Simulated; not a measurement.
`[NH2][Zn][B](F)Cl` + `CCl` → `FB(Cl)CCl` + `[NH2][ZnH]`  (formal exchange of groups at a B–Zn bond)

Gas-phase electronic energies from the program, PBE0-D4/def2-TZVP geometries. CBS: MP2 limit from def2 TZ/QZ plus the TZ coupled-cluster correction, frozen cores. This one scheme is used for every species. Functionals use def2-TZVPP. B3LYP here is the variant with VWN-RPA as its local correlation; programs differ in this. Scalar relativity is left out up to krypton. Each species was taken in one conformer, which may not be the lowest.

| level | ΔE (kJ/mol) | difference from CCSD(T)/CBS |
| --- | --- | --- |
| LDA (SPW92) | -8.3 | -3.6 |
| r2SCAN-D4 | -7.0 | -2.3 |
| B3LYP-D4 | -6.4 | -1.7 |
| BHLYP-D4 | -10.6 | -5.9 |
| B2PLYP | -4.8 | -0.1 |
| PBE0 | -3.4 | 1.3 |
| B3LYP | -1.4 | 3.3 |
| r2SCAN0 | -9.0 | -4.3 |
| LC-ωPBE | -4.6 | 0.1 |
| HF/def2-QZVPP | -12.4 | -7.7 |
| CCSD(T)/CBS | -4.7 | 0 |

Largest T1 diagnostic among the species: 0.016.

At CCSD(T), def2-SVP lies −9.6 kJ/mol from the extrapolated value and def2-TZVPP −4.9 kJ/mol. In def2-TZVPP, CCSD(T) changes the Hartree–Fock value by +3.7 kJ/mol (the triples alone add +0.7 kJ/mol) and MP2 changes it by +3.3 kJ/mol.

CCSD(T)/CBS has its own doubt, a few kJ/mol, so smaller differences from it don't rank the levels.

Wall times of runs on species here (5 to 7 atoms): CCSD(T)/def2-SVP single point (2 runs), 0.45 to 3.9 s each on 2 threads; PBE0-D4/def2-TZVP vibrational analysis (4 runs), 16 s to 2.5 min each on 2 to 4 threads. The processor was Arm Neoverse V1 (where recorded). Some hosts were shared, so the times are rough. The program was a development build.
